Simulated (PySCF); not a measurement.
C₆H₇, charge +1, singlet, geometry from GFN2-xTB (a state made from the parent by changing its charge). Base run: PySCF with MP2/STO-3G.

Input for PySCF:
```python
from pyscf import gto, scf, mp

mol = gto.Mole()
mol.atom = '''
    C    -0.01515903   -1.21919119   -0.24620081
    C     1.22176268   -0.94216196   -0.24474904
    C     1.29338382    0.57718316   -0.19479890
    C     0.24647538    1.28980862    0.18217952
    C    -1.07919537    0.70105320    0.52124576
    C    -1.31864262   -0.71740437   -0.14373502
    H     2.13142724   -1.50738160   -0.28876970
    H     2.26012098    0.96916819   -0.46559405
    H     0.34344149    2.35908445    0.32018135
    H    -1.89358271    1.33284049    0.16184182
    H    -1.16426677    0.65055858    1.61181948
    H    -1.81210227   -0.65192459   -1.11806823
    H    -1.95678691   -1.28807024    0.53494007
'''
mol.basis = 'sto-3g'
mol.charge = 1
mol.verbose = 3
mol.build()

mf = scf.RHF(mol)
mf.kernel()

pt = mp.MP2(mf)
pt.kernel()
print('E(MP2) = %.10f' % pt.e_tot)
```

The base run was repeated with changes; each row names its change, and settings that it needs were set with it.

```tsv
change	ΔE vs base (kcal/mol)	SCF-reference <S^2>	SCF cycles	outcome
base	0.000	0.000	13	converged
charge = 2; multiplicity = 2	321.8	0.883	18	converged
charge = 2; multiplicity = 4	400.3	3.766	14	converged
reference = unrestricted	0.000	0.000	22	converged
charge = 1; multiplicity = 3	?	?	18	converged
charge = 1; multiplicity = 5	179.7	6.033	16	converged
charge = 3; multiplicity = 1	?	0.000	14	converged
charge = 0; multiplicity = 2	-	-	50	not converged
```

Question: What belongs in the gaps?

Answer: 
- charge = 1; multiplicity = 3, ΔE vs base (kcal/mol): 42.70
- charge = 1; multiplicity = 3, SCF-reference <S^2>: 2.103
- charge = 3; multiplicity = 1, ΔE vs base (kcal/mol): 800.1

Open shells are given as the SCF converged; they aren't shown to be the lowest states, and a large step between rows can be another state.

All states are at the same geometry, so the differences are vertical. Another spin state of an ion may lie lower. Anions depend strongly on diffuse functions, and one that lies above the neutral species isn't bound at this level. A row whose <S^2> is well above S(S+1) is a mixture of spin states.
